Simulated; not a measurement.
Reactions of C3H6BF, SMILES `BC=CCF`.

Program: an electronic-structure code. Geometries: PBE0-D4/def2-TZVP. ΔE: electronic, gas phase. CCSD(T)/CBS adds triple-zeta CCSD(T) − MP2 to the extrapolated MP2 energy (def2 sets, frozen cores). This one scheme is used for every species. Double bonds are as drawn, so ΔE can hold a change between cis and trans. DFT in def2-TZVPP. For Ga, Ge outer-core shells are correlated without core-valence functions, which leaves a few kJ/mol of doubt a bond. Scalar relativity is left out up to krypton. Each species was taken in one conformer, which may not be the lowest.

```tsv
reaction	CCSD(T)/CBS(def2) (kJ/mol)
`B/C=C/CF` + `c1ccccc1` → `FCc1ccccc1` + `BC=C`	8
`B/C=C/CF` + `[CH3][GeH]([NH2])[F]` → `B[NH][GeH]([CH3])[F]` + `C=CCF`	-111
`B/C=C/CF` + `[BH2][AlH][OH]` → `B[O][AlH][BH2]` + `C=CCF`	-112
`B/C=C/CF` + `C[SiH2]B[SiH3]` → `B[SiH](C)B[SiH3]` + `C=CCF`	45
`B/C=C/CF` + H₂O → `OCF` + `BC=C`	?
`B/C=C/CF` + `[CH3][AlH][OH]` → `B[O][AlH][CH3]` + `C=CCF`	-113
`B/C=C/CF` + `OC[SiH2]Cl` → `BOC[SiH2]Cl` + `C=CCF`	?
`B/C=C/CF` + `C[SiH](O)F` → `BO[SiH](C)F` + `C=CCF`	-108
`B/C=C/CF` + `O[SiH3]` → `B/C=C/O[SiH3]` + `CF`	?
`B/C=C/CF` + `[SiH3][GaH2]` → `B/C=[CH]\[GaH][SiH3]` + `CF`	-28
```

Task: Fill in the missing values. (Best estimate.)

Result: the program gave: `B/C=C/CF` + H₂O → `OCF` + `BC=C`: +31.2 kJ/mol; `B/C=C/CF` + `OC[SiH2]Cl` → `BOC[SiH2]Cl` + `C=CCF`: -119.3 kJ/mol; `B/C=C/CF` + `O[SiH3]` → `B/C=C/O[SiH3]` + `CF`: +24.4 kJ/mol.

Largest T1 diagnostic: 0.015, for `B[SiH](C)B[SiH3]`.

Wall times of runs on species here (3 to 15 atoms): PBE0-D4/def2-TZVPP single point (24 runs), 0.2 to 12 s each on 2 to 4 threads, plus one NVIDIA H100 GPU for one of the runs; PBE0-D4/def2-TZVP vibrational analysis (16 runs), 0.8 s to 10 min each on 2 to 4 threads. They ran on various AMD EPYC, Arm Neoverse and Intel Xeon processors (where recorded). Some hosts and some GPUs were shared, so the times are rough. The program was a development build.
